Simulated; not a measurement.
`N[Si@@H]1S[C@@H]1F` + H₂O → `O[Si@H]1S[C@H]1F` + NH₃  (formal hydrolysis of the Si–N bond)

Program: an electronic-structure code. Geometries: PBE0-D4/def2-TZVP. ΔE: electronic, gas phase. CCSD(T)/CBS adds triple-zeta CCSD(T) − MP2 to the extrapolated MP2 energy (def2 sets, frozen cores). This one scheme is used for every species. Functionals use def2-TZVPP. B3LYP here is the variant with VWN-RPA as its local correlation; programs differ in this. Each species was taken in one conformer, which may not be the lowest.

| level | ΔE (kJ/mol) |
| --- | --- |
| B3LYP-D4 | -40.4 |
| PBE | -39.9 |
| r2SCAN | -42.9 |
| PBE0 | -38.8 |
| CCSD/def2-TZVPP | -40.9 |
| MP2/def2-QZVPP | -38.1 |
| MP2/CBS(def2) | -37.1 |
| CCSD/CBS(def2) | -38.3 |

Question: What does CCSD(T)/CBS give? (Best estimate.)

Answer: Computed: -38.1 kJ/mol. The listed levels differ from it by -2.3, -1.8, -4.8, -0.7, -2.8, 0.0, 1.0, -0.2 kJ/mol.

Largest T1 diagnostic among the species: 0.013.

In def2-TZVPP, CCSD(T) changes the Hartree–Fock value by +4.4 kJ/mol (the triples alone add +0.2 kJ/mol) and MP2 changes it by +5.5 kJ/mol.

CCSD(T)/CBS has its own doubt, a few kJ/mol and more with outer-core shells, so smaller differences from it don't rank the levels.

Wall times of runs on species here (3 to 9 atoms): PBE0-D4/def2-TZVPP single point (4 runs), 0.2 to 4.5 s each; CCSD(T)/def2-TZVPP single point (4 runs), 0.3 s to 2.4 min each. They ran on 2 to 4 threads of various AMD EPYC, Arm Neoverse and Intel Xeon processors (where recorded). Some hosts were shared, so the times are rough. The program was a development build.
